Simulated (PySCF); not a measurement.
**Dipole moment and polarisability of RuCp(CO)2(OH)**

Species: RuCp(CO)2(OH), C7H6O3Ru (singlet state).
Cartesian coordinates in Å at the PBE0-D3(BJ)/def2-SVP level; atoms count from 1:
```xyz
17
C7H6O3Ru angstrom
Ru    -0.021    0.049   -0.618
C      0.942   -0.916    1.195
C     -0.445   -1.204    1.245
C     -1.170    0.012    1.337
C     -0.210    1.084    1.349
C      1.087    0.515    1.261
H      1.748   -1.644    1.128
H     -0.885   -2.193    1.129
H     -2.252    0.110    1.396
H     -0.436    2.145    1.438
H      2.028    1.063    1.276
C      1.429    0.196   -1.761
O      2.362    0.307   -2.419
C     -0.994    1.287   -1.595
O     -1.599    2.089   -2.148
O     -0.801   -1.533   -1.604
H     -0.815   -1.368   -2.551
```

Level: PBE0/def2-SVPD (PySCF), static field, nuclei fixed, core orbitals frozen in the response. The polarisability tensor in these axes (au):

```
x   115.03  -5.52  -2.72
y    -5.52 106.63  -8.84
z    -2.72  -8.84 135.41
```

**Question.** Give the principal values, the mean and the anisotropy Δα = √{½[(α1 − α2)² + (α2 − α3)² + (α1 − α3)²]}.

**Answer.** Principal values 101.43, 117.67 and 137.97 au; mean 119.02 au = 17.64 Å³ = 19.62 × 10⁻⁴⁰ C²·m²/J; Δα = 31.71 au (27 % of the mean).

**Question.** What is the dipole moment, and where does it point?

**Answer.** (0.75, 1.23, 3.26) D, 3.57 D in size, pointing from the negative to the positive side. Measured along this direction, the outermost atoms are H17 at the negative end and H10 and H11 at the positive end.

**Question.** In TDDFT the mean static polarisability is Σ f/ω² over all singlet excitations (ω in hartree). How much of it do the 10 lowest give? Their energies (eV) and oscillator strengths: 2.98, 0.0001; 3.56, 0.0085; 4.10, 0.0032; 4.14, 0.0008; 4.42, 0.0001; 4.60, 0.0004; 4.61, 0.0013; 4.82, 0.0091; 4.99, 0.0232; 5.08, 0.0018.

**Answer.** They add up to 1.77 au, 1.5 % of the 119.02 au; the largest single term is 0.69 au, from the state at 4.99 eV. Terms in order: 0.01, 0.50, 0.14, 0.04, 0.00, 0.01, 0.04, 0.29, 0.69, 0.05 au. Higher excitations give the rest. The strengths listed sum to 0.048.

**Question.** Find the Langevin capture rate constant for H3+ (3.023 u) meeting this molecule (239.936 u), k = 2.342 × 10⁻⁹ cm³/s × √(α in Å³ / reduced mass in u).

**Answer.** The reduced mass is 2.99 u, so k = 5.69 × 10⁻⁹ cm³/s. The formula leaves out the permanent dipole, which adds to the capture rate.

**Question.** How large is μ²/3kT at 273 K beside α?

**Answer.** In Gaussian units μ²/3kT = 112.58 Å³ against 17.64 Å³, a ratio of 6.38; the Debye molar polarisation (4π/3)N_A(α + μ²/3kT) is 328.5 cm³/mol, leaving out the vibrational part.

Geometry: PBE0-D3(BJ)/def2-SVP; no solvent, vibrations or thermal averaging. Atoms past krypton carry effective core potentials; spin–orbit coupling is left out.

The run behind these numbers computed excited states as well. On an Intel Xeon at 2.50 GHz with one thread, on a shared host, this took 6.0 min wall, 5.2 min CPU (grids of density and orbitals included) and 1.5 GiB of memory at its peak.
